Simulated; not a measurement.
Sg2+, 104 electrons, occupied as [Rn] 5f14 6d3 7p1 (not the ground configuration). Method: scalar-relativistic Kohn-Sham, PBE, spin-unpolarised, spherical densities, finite nucleus; Fermi nuclear charge, rms radius 5.97 fm (estimated from 0.836 A^(1/3) + 0.57 fm); computed with a radial shooting solver on a logarithmic mesh with Libxc functionals.

Unscreened Slater integrals over Kohn-Sham orbitals (eV).

F0(7p,7p): 6.9307
F2(7p,7p): 3.8431
F0(7p,6d): 8.2109
F2(7p,6d): 3.1966
G1(7p,6d): 1.8079
G3(7p,6d): 1.4024
F0(7p,5f): 8.9634
F2(7p,5f): 1.3805
G2(7p,5f): 0.34671
G4(7p,5f): 0.31157
F0(7p,6p): 8.6530
F2(7p,6p): 2.1894
G0(7p,6p): 0.37812
G2(7p,6p): 0.53052
F0(6d,6d): 12.126
F2(6d,6d): 6.4455
F4(6d,6d): 4.2938
F0(6d,5f): 15.192
F2(6d,5f): 4.4673
F4(6d,5f): 2.2305
G1(6d,5f): 1.8170
G3(6d,5f): 1.5147
G5(6d,5f): 1.1868
F0(6d,6p): 14.114
F2(6d,6p): 6.7516
G1(6d,6p): 7.4180
G3(6d,6p): 4.6567
F0(5f,5f): 28.660
F2(5f,5f): 14.431
F4(5f,5f): 9.5288
F6(5f,5f): 7.0418
F0(5f,6p): 20.967
F2(5f,6p): 8.6777
G2(5f,6p): 4.7653
G4(5f,6p): 3.6637
F0(6p,6p): 18.023
F2(6p,6p): 9.8818

Derived for the open shells (J is the average intra-shell exchange parameter used in DFT+U). 6d: Racah B = F2/49 - 5 F4/441 = 0.08286 eV, C = 35 F4/441 = 0.3408 eV, C/B = 4.11, F4/F2 = 0.666, J = (F2 + F4)/14 = 0.7671 eV. 7p: J = F2/5 = 0.7686 eV.

The calculation behind this needed 0.18 s on one thread (processor not recorded).
